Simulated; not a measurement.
Si4+, 10 electrons, occupied as [He] 2s2 2p5 3p1 (not the ground configuration). All-electron calculation, non-relativistic Kohn-Sham, revPBE, spin-unpolarised, spherical densities, point nucleus. Program: a radial shooting solver on a logarithmic mesh with Libxc functionals.

Local quantities along the radius. ELF = 1/(1 + alpha^2) is the electron localisation function; alpha = (tau - tau_W)/tau_unif compares the Pauli kinetic energy density with that of the uniform gas; r v_xc is r times the local exchange-correlation potential (hartree bohr); 4 pi r^2 rho is in e/bohr.

| r (bohr) | ELF | alpha | r v_xc | 4 pi r^2 rho |
|---|---|---|---|---|
| 0.005097 | 1.000 | 0.008244 | -0.09272 | 0.5011 |
| 0.005747 | 1.000 | 0.008448 | -0.09987 | 0.6255 |
| 0.006428 | 1.000 | 0.008669 | -0.1073 | 0.7677 |
| 0.007247 | 1.000 | 0.008941 | -0.1160 | 0.9538 |
| 0.008171 | 1.000 | 0.009260 | -0.1258 | 1.181 |
| 0.00914 | 1.000 | 0.009606 | -0.1358 | 1.439 |
| 0.01031 | 1.000 | 0.01004 | -0.1476 | 1.770 |
| 0.01162 | 1.000 | 0.01056 | -0.1606 | 2.169 |
| 0.0131 | 1.000 | 0.01117 | -0.1748 | 2.645 |
| 0.01465 | 1.000 | 0.01185 | -0.1893 | 3.169 |
| 0.01652 | 1.000 | 0.01273 | -0.2061 | 3.823 |
| 0.01863 | 1.000 | 0.01380 | -0.2244 | 4.582 |
| 0.02083 | 1.000 | 0.01502 | -0.2427 | 5.390 |
| 0.02349 | 1.000 | 0.01663 | -0.2636 | 6.362 |
| 0.02649 | 1.000 | 0.01867 | -0.2858 | 7.440 |
| 0.02963 | 1.000 | 0.02108 | -0.3076 | 8.529 |
| 0.0334 | 0.999 | 0.02440 | -0.3319 | 9.762 |
| 0.03766 | 0.999 | 0.02878 | -0.3569 | 11.03 |
| 0.04212 | 0.999 | 0.03423 | -0.3806 | 12.19 |
| 0.0475 | 0.998 | 0.04218 | -0.4058 | 13.37 |
| 0.05355 | 0.997 | 0.05337 | -0.4303 | 14.39 |
| 0.0599 | 0.995 | 0.06823 | -0.4518 | 15.13 |
| 0.06753 | 0.992 | 0.09156 | -0.4727 | 15.64 |
| 0.07614 | 0.984 | 0.1271 | -0.4905 | 15.78 |
| 0.08517 | 0.969 | 0.1782 | -0.5035 | 15.54 |
| 0.09603 | 0.935 | 0.2645 | -0.5127 | 14.91 |
| 0.1083 | 0.860 | 0.4040 | -0.5168 | 13.94 |
| 0.1211 | 0.730 | 0.6089 | -0.5160 | 12.82 |
| 0.1365 | 0.532 | 0.9378 | -0.5112 | 11.56 |
| 0.154 | 0.346 | 1.376 | -0.5028 | 10.42 |
| 0.1736 | 0.233 | 1.815 | -0.4917 | 9.593 |
| 0.1942 | 0.196 | 2.027 | -0.4865 | 9.238 |
| 0.2189 | 0.217 | 1.897 | -0.5086 | 9.370 |
| 0.2468 | 0.305 | 1.508 | -0.5683 | 9.992 |
| 0.2761 | 0.443 | 1.122 | -0.6360 | 10.88 |
| 0.3113 | 0.605 | 0.8084 | -0.7033 | 11.91 |
| 0.3509 | 0.729 | 0.6091 | -0.7606 | 12.75 |
| 0.3925 | 0.801 | 0.4987 | -0.8021 | 13.10 |
| 0.4426 | 0.842 | 0.4335 | -0.8310 | 12.84 |
| 0.499 | 0.858 | 0.4063 | -0.8415 | 11.87 |
| 0.5582 | 0.856 | 0.4099 | -0.8326 | 10.40 |
| 0.6293 | 0.831 | 0.4503 | -0.8009 | 8.438 |
| 0.7096 | 0.765 | 0.5541 | -0.7458 | 6.360 |
| 0.7936 | 0.626 | 0.7729 | -0.6776 | 4.573 |
| 0.8948 | 0.366 | 1.317 | -0.6029 | 3.020 |
| 1.009 | 0.135 | 2.528 | -0.5490 | 1.933 |
| 1.128 | 0.052 | 4.284 | -0.5142 | 1.313 |
| 1.272 | 0.034 | 5.348 | -0.4547 | 0.9677 |
| 1.435 | 0.050 | 4.377 | -0.4556 | 0.8169 |
| 1.605 | 0.098 | 3.040 | -0.5331 | 0.7409 |
| 1.809 | 0.166 | 2.238 | -0.5624 | 0.6499 |
| 2.04 | 0.197 | 2.016 | -0.5103 | 0.5214 |
| 2.3 | 0.175 | 2.172 | -0.4320 | 0.3712 |
| 2.572 | 0.126 | 2.632 | -0.3921 | 0.2396 |
| 2.9 | 0.071 | 3.616 | -0.3951 | 0.1302 |
| 3.27 | 0.031 | 5.575 | -0.4008 | 0.06007 |
| 3.658 | 0.011 | 9.359 | -0.3648 | 0.02467 |
| 4.124 | 0.003 | 18.70 | -0.2842 | 0.007747 |
| 4.65 | 0.001 | 43.73 | -0.1935 | 0.001921 |
| 5.201 | 0.000 | 113.1 | -0.1220 | 0.0004131 |

On this mesh the ELF has minima near r = 0.19, 1.3 bohr, which separate the shells, and maxima near 0.50 (0.86), 2.0 (0.20).

Cost: the calculation behind this took 0.05 s of wall time on one thread (processor not recorded).
